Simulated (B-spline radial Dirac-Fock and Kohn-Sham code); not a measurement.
# Anomalous scattering factors of Cn, 611.7 eV to 4 keV

Calculated with a radial atomic solver, using the dispersion relation over Dirac-Hartree-Slater subshell photoionisation cross sections, with the Kissel-Pratt high-energy constant (isolated atom, no bound-bound lines or fine structure). The forward scattering factor is f₀ + f′ + i f″.

Edges near this range: N1 3010.0 eV, N2 2776.1 eV, N3 2018.8 eV, N4 1647.9 eV, N5 1524.9 eV, N6 1036.9 eV, N7 1000.4 eV, O1 782.5 eV, O2 676.7 eV, O3 458.9 eV.

```tsv
hν (eV)	λ (Å)	f′ (e)	f″ (e)
611.7	20.27	-73.579	10.737
645.9	19.20	-73.852	10.979
914.2	13.56	-81.863	12.469
1000	12.40	-92.754	12.388
1154	10.74	-79.183	74.785
1168	10.62	-73.488	71.438
1253.6	9.890	-60.766	59.792
1298	9.552	-57.105	57.139
1486.9	8.338	-49.256	48.633
1523	8.141	-50.559	47.305
1863	6.655	-34.986	47.141
1873	6.620	-34.711	46.877
2000	6.199	-32.840	43.668
2297	5.398	-25.355	39.816
2524	4.912	-22.500	35.662
2984.4	4.154	-19.736	29.257
3625	3.420	-17.612	23.197
4000	3.100	?	?
```

Task: What are f′ and f″ at 4000 eV?

Result: f′ = -17.460 and f″ = 20.380 electrons. By the optical theorem f″ corresponds to a photoabsorption cross section 2 rₑ λ f″ = 356000 b.
